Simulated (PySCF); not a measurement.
Geometry (Å), atoms numbered from 1 in this order:
```xyz
17

Hf   -0.2386    0.5777   -1.5213
C     0.2267   -0.4656    0.6781
Si    1.1639   -2.0936    0.7664
C     0.7858    0.8469    0.7340
C    -0.2606    1.7923    0.6727
C    -1.4869    1.0810    0.5912
C    -1.1896   -0.2992    0.6055
H     0.3834   -3.1408    0.0480
H     1.3298   -2.4904    2.1967
H     2.5057   -1.9199    0.1416
H     1.8498    1.0793    0.7826
H    -0.1487    2.8764    0.6613
H    -2.4784    1.5260    0.5086
H    -1.9196   -1.1055    0.5387
Cl    1.9818    0.5750   -2.3086
Cl   -1.2701    2.4480   -2.5093
Cl   -1.2629   -1.2882   -2.5259
```

Theoretical values (PySCF 2.14): shielding tensors at B3LYP/pcSseg-1 (def2-TZVP on Hf) (GIAO), structure optimised with PBE0-D3(BJ)/def2-SVP. Equivalent nuclei averaged, gas phase, single conformer, scalar relativity only through the core potential.

References, each an isolated molecule treated in the same way: ¹³C, ¹H, ²⁹Si vs TMS; ³⁵Cl vs HCl.

```
         atoms  nucleus  count  δ (ppm)
     H8/H9/H10       ¹H      3     4.48
         C4/C7      ¹³C      2    130.7
            C2      ¹³C      1    121.2
Cl15/Cl16/Cl17     ³⁵Cl      3      391
         C5/C6      ¹³C      2    124.2
       H11/H14       ¹H      2        ?
       H12/H13       ¹H      2        ?
           Si3     ²⁹Si      1    -74.9
```

Task: Complete the table.

Result: 
- H11/H14: 6.90 ppm, hydrogen on a carbon bonded to 2 C, Hf
- H12/H13: 6.66 ppm, hydrogen on a carbon bonded to 2 C, Hf

Hf is described by an effective core potential, so it has no shielding of its own here; spin–orbit effects on the atoms bonded to it, which can be large, are absent, and the values of these neighbours are rough. Shifts are as computed, not scaled to solution data. Of 1309 compounds with measured shifts, 239 miss one by over three times the rms of a fit or turn the order of signals round; such compounds aren't used in these exercises.

Time and hardware: the B3LYP/pcSseg-1 Hf:def2-TZVP NMR shielding run behind this (17 atoms in its input) took 73 s (wall time) on one thread of Arm Neoverse V2, with a peak memory of 1.5 GiB. The host was shared with other jobs, which can slow a run.
